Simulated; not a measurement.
Spin gap between two states, R1 and P1; the higher of the two is an excited state, each structure at its B3LYP-D3(BJ)/def2-TZVP stationary point, reached from a drawn start (curvature not checked).
P1, O2 (SMILES O=O) (charge 0, multiplicity 1):
```
atom    x (Å)    y (Å)    z (Å)
----  -------  -------  -------
O      0.5490   0.1907  -0.1574
O     -0.5490  -0.1907   0.1574
```
R1, O2 (SMILES O=O) (charge 0, multiplicity 3):
```json
[
 {"atom": "O", "x (Å)": "0.0000", "y (Å)": "0.0000", "z (Å)": "0.6022"},
 {"atom": "O", "x (Å)": "0.0000", "y (Å)": "0.0000", "z (Å)": "-0.6022"}
]
```

P less R. No zero-point or thermal terms; singlets are restricted closed shells; open shells are unrestricted; no spin–orbit coupling. The lowest singlet of O2 needs two determinants of equal weight, which a single closed-shell one describes poorly, so the gaps here come out larger than the true singlet–triplet gap.

Cores are frozen in the correlated methods.

Codes used: the program. No computed number here is a measurement.

Total energies in hartree:

```csv
structure,PBE/def2-TZVPP,B3LYP/def2-TZVPP,CCSD(T)/cc-pVQZ
P1,-150.188088,-150.328126,-150.126408
R1,-150.248611,-150.389760,-150.173871
```

Q: Work out the spin gap at each level in kJ/mol (1 hartree = 2625.49964 kJ/mol), and say how far PBE/def2-TZVPP lies from CCSD(T)/cc-pVQZ.

A: 
- PBE/def2-TZVPP: (-150.188088) − (-150.248611) = 0.060523 hartree = 158.9 kJ/mol
- B3LYP/def2-TZVPP: (-150.328126) − (-150.389760) = 0.061634 hartree = 161.8 kJ/mol
- CCSD(T)/cc-pVQZ: (-150.126408) − (-150.173871) = 0.047463 hartree = 124.6 kJ/mol
PBE/def2-TZVPP less CCSD(T)/cc-pVQZ: 34.3 kJ/mol. CCSD(T)/cc-pVQZ is the level counted from, the highest shown, and no exact or measured value.
